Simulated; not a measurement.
C₂H₅NSi, SMILES `NC#C[SiH3]`. Total charge 0; spin multiplicity 1. The structure was optimised at the PBE0-D4/def2-TZVP level. It is one conformer, not always the lowest.

```xyz
9

N    -0.637    0.507    2.298
C    -0.287    0.234    1.039
C     0.028    0.036   -0.115
Si    0.496   -0.263   -1.832
H    -1.558    0.209    2.580
H     0.069    0.349    3.001
H    -0.545   -1.090   -2.497
H     1.792   -0.990   -1.883
H     0.642    1.007   -2.590
```

Question: What is the dipole moment at r2SCAN/def2-TZVPP? (An estimate is asked.)

Answer: the program gave: 3.07 D, with components (-0.73, -0.40, 2.96) D in this frame, pointing from negative to positive charge.

Question: And with PBE, B3LYP, ωB97M-V? (Estimate.)

Answer: the program gave: PBE 3.01 D, B3LYP 2.90 D, ωB97M-V 2.89 D.

Question: Give the Mulliken charges with r2SCAN, B3LYP, PBE in def2-TZVPP. (An estimate is asked.)

Answer: The calculation gave: 
```
atom  r2SCAN  B3LYP    PBE
  N1   -0.35  -0.31  -0.28
  C2    0.08   0.14   0.12
  C3   -0.31  -0.31  -0.32
 Si4    0.42   0.34   0.26
  H5    0.19   0.18   0.19
  H6    0.19   0.18   0.19
  H7   -0.08  -0.07  -0.06
  H8   -0.08  -0.07  -0.06
  H9   -0.08  -0.07  -0.06
```

B3LYP here is the variant with VWN-RPA as its local correlation; programs differ in this.

Wall-clock times of runs on this molecule (9 atoms): PBE0-D4/def2-TZVPP single point, 2.8 s; B97M-V/def2-TZVPP single point, 9.5 s; wB97M-V/def2-TZVPP single point, 12 s; PBE0-D4/def2-TZVP relaxation, 18 s; PBE0-D4/def2-TZVP vibrational analysis, 2 min. They ran on 2 threads of Arm Neoverse V1. The hosts were shared, so the times are rough. The program was a development build.
